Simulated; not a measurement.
Results of a calculation; reference values are marked as such.
Q: These are the eigenvalues of the occupied orbitals of an atom or ion with whole-number occupations (eV). Level of theory: scalar-relativistic Kohn-Sham, PBE, spin-polarised, spherical densities, finite nucleus; Fermi nuclear charge, rms radius of each element as measured or else 0.836 A^(1/3) + 0.57 fm (a radial shooting solver on a logarithmic mesh with Libxc functionals).

1s down: -140887.5
1s up: -140887.5
2s up: -28634.85
2s down: -28634.47
2p up: -23490.31
2p down: -23489.94
3s up: -8765.962
3s down: -8756.060
3p up: -7357.461
3p down: -7346.617
3d up: -6277.843
3d down: -6269.392
4s up: -3565.482
4s down: -3551.263
4p up: -3084.214
4p down: -3071.303
4d up: -2663.437
4d down: -2650.583
4f up: -2262.469
4f down: -2247.047

Which element is it, and in what charge state? The configuration may be excited. Open shells, if any, are filled with parallel spins first.

A: Z = 99, einsteinium, charge +45: Es45+ in [Kr] 4d10 4f8. The list shows which subshells hold electrons but not how many an open one holds; the 1s level, -5177.5 hartree, gives Z - s = 101.8 by -(Z - s)^2/2, which with screening and relativity narrows Z to a few neighbours, and the depths of the outer levels then fix element, charge and occupations together.

Timing: the calculation behind this took 0.23 s (wall time) on one thread (processor not recorded).
